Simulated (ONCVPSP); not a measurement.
## Pseudopotential generation for lanthanum: ONCV, LDA (Perdew-Zunger), scalar-relativistic.

```
Element                 : La (Z = 57)
Generator               : ONCVPSP 4.0.1
Type                    : optimised norm-conserving Vanderbilt (ONCV)
Functional              : LDA (Perdew-Zunger)
Relativity              : scalar-relativistic
Frozen core             : [Kr] 4d10
Valence charge          : 11
Reference configuration : 5s2 5p6 5d1 6s1 (charge +1)
Partial waves           : 5s+6s: rc 2.40 bohr, ncon 4, nbas 9, qcut 4.3 1/bohr, 2 projectors; 5p: rc 2.25 bohr, ncon 4, nbas 7, qcut 7.4 1/bohr, 1 projector; 5d: rc 3.10 bohr, ncon 4, nbas 9, qcut 4.1 1/bohr, 2 projectors, debl 3.5 Ha; f scattering state at 0.28 Ha: rc 2.45 bohr, ncon 4, nbas 7, qcut 4 1/bohr, 2 projectors, debl 0.6 Ha
Local potential         : polynomial inside 2.25 bohr (lpopt 5, dvloc0 0 Ha)
Core correction         : Teter function, fcfact 3.25, rcfact 1.4
```

In the f channel the program set the typed energies aside and used -0.385, 0.215 Ha.

All-electron outer shells of the reference configuration (LDA (Perdew-Zunger), scalar-relativistic, ld1.x):

```json
{"shell": "5s", "level (eV)": "-44.96", "outermost node (bohr)": "0.77", "outermost maximum (bohr)": "1.41"}
{"shell": "5p", "level (eV)": "-28.34", "outermost node (bohr)": "0.83", "outermost maximum (bohr)": "1.58"}
{"shell": "5d", "level (eV)": "-8.69", "outermost node (bohr)": "0.95", "outermost maximum (bohr)": "2.19"}
{"shell": "6s", "level (eV)": "-8.60", "outermost node (bohr)": "1.85", "outermost maximum (bohr)": "3.56"}
```

Problem. Does the generator finish with these settings?

Solution. Yes, a potential is produced and its reference levels are reproduced.

Problem. Estimate the cutoffs (Ha) at which the residual kinetic energy of the hardest occupied pseudo-wave falls to 1 and 0.1 mHa per electron.

Solution. 15 Ha and 18 Ha. The cutoffs count occupied waves only; projector 1 of the f channel, the hardest unoccupied one, needs 39 Ha at the loose tolerance.

Problem. What does a ghost test show?

Solution. No bound ghost flagged; GHOST(+) flagged for s at 105.7 eV.

Problem. Which valence shell sets the plane-wave cutoff?

Solution. 5p: 15 Ha for 1 mHa per electron, against 7 Ha for 5s.

Problem. Tests: 5s2 5p6 5d1 6s2; 5s2 5p6 5d1 6s0; 5s2 5p6 5d0 6s0; 5s2 5p6 5d1.5 6s1.5. Which has the largest error in its energy relative to the reference configuration, and how large is it?

Solution. 5s2 5p6 5d1 6s0, with -3.8 meV (all-electron minus pseudo) on +11.15 eV.

Time and hardware: the ONCVPSP run behind this took 3.2 s on one thread (processor not recorded). Launch command: `oncvpsp.x < La.dat > La.out`.
